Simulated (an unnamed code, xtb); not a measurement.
One start relaxed at several levels (xtb for GFN2-xTB, else the unnamed code in def2-TZVP; the unnamed code runs restricted): [C4H11Ge]+ (intended: bonds 3 C–C, 1 C–Ge, 8 C–H, 3 Ge–H), all coordinates scaled by 0.88.

```xyz
16

C     -1.1062    -0.4258     0.9888
C      0.0067    -0.4428     0.3359
C      1.1131    -0.3601     0.9998
C      0.0156    -0.5325    -0.8913
Ge    -0.0272     1.2626    -1.4039
H     -1.2376    -1.2924     1.3855
H     -1.8612    -0.2578     0.4232
H     -1.0889     0.1989     1.7160
H      1.8349    -0.0257     0.4644
H      1.3653    -1.2485     1.2724
H      1.0214     0.1582     1.8004
H      0.8301    -0.8392    -1.2919
H     -0.7741    -0.8889    -1.2989
H      1.1365     1.7454    -1.0240
H     -0.1812     1.1425    -2.7049
H     -1.0470     1.8062    -0.7715
```
Charge +1, spin multiplicity 1.

Bonds are judged by distance (1.2 times the sum of covalent radii, 1.32 for bridging hydrogen, 1.5 where pieces are held stiffly; atoms across a flat four-ring of two O, N, S or halogen bridges, and doubly bridged s-block atoms, are not joined).

```csv
level,first stationary point,lowering from it (kcal/mol),final structure,point group,C–C bonds (Å),C–Ge bonds (Å),C–H bonds (Å),lowest mode (cm⁻¹),"rough cost (core-s, shared machine)"
GFN2-xTB,minimum,0.0,same bonds,C1,1.397 to 1.468,2.123,1.088 to 1.095,64,-
PBE,minimum,0.0,same bonds,Cs,1.403 to 1.481,2.139,1.096 to 1.107,50,700
PBE0,minimum,0.0,same bonds,Cs,1.392 to 1.475,2.122,1.088 to 1.099,51,2000
```
